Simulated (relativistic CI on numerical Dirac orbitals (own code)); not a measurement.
Sensitivity of the levels of Fl66+ to α and to the nuclear radius

Method of calculation: Dirac-Coulomb-Breit CI, separate exchange-only KLI orbitals for each configuration, derivatives by finite differences, unscaled Slater integrals, QED left out (own radial code, finite nucleus).

Configurations in the expansion (outside the closed core [Ar] 3d10): 4s²4p⁶4d¹⁰4f², 4s²4p⁶4d⁹4f³, 4s²4p⁶4d¹⁰4f5s, 4s²4p⁵4d¹⁰4f³, 4s²4p⁶4d¹⁰5s², 4s²4p⁶4d¹⁰4f5p, 4s²4p⁶4d⁹4f²5s, 4s4p⁶4d¹⁰4f³. Levels of other configurations are missing.

With x = (α/α₀)² − 1 an excitation energy changes as ω = ω₀ + qx; K = 2q/ω₀ is the relative enhancement. Terms are leading LS components, so labels can repeat. The field-shift factor is F = δν/δ⟨r²⟩ for the transition from the lowest level.

Lowest level 4s²4p⁶4d¹⁰4f² ³H4.

```csv
Level,ω₀ (cm⁻¹),q (cm⁻¹),F (GHz/fm²)
4s²4p⁶4d¹⁰4f² ³F2,56702,6754,5.65
4s²4p⁶4d¹⁰4f² ³P0,204752,16190,21.6
4s²4p⁶4d¹⁰4f² ³H5,397797,374800,163
4s²4p⁶4d¹⁰4f² ¹G4,424862,375200,165
4s²4p⁶4d¹⁰4f² ³F3,430241,378500,166
4s²4p⁶4d¹⁰4f² ¹I6,495943,376600,172
4s²4p⁶4d¹⁰4f² ³P2,499599,377100,171
4s²4p⁶4d¹⁰4f² ³P1,541830,383300,176
4s²4p⁶4d¹⁰4f² ³H6,827211,742200,326
4s²4p⁶4d¹⁰4f² ³F4,837511,752700,330
4s²4p⁶4d¹⁰4f² ¹D2,917486,753400,336
4s²4p⁶4d¹⁰4f² ¹S0,1063568,749200,346
4s²4p⁶4d⁹4f³ ³G°4,3258589,32630,676
```

At this charge energies of transitions that change n are usually good to better than 1 %, and those within a shell (Δn = 0) to a few per cent.

(1) Which transition from the lowest level has the largest |K|?

Answers

(1) 4s²4p⁶4d¹⁰4f² ³H5 at 397797 cm⁻¹, K = 1.88.
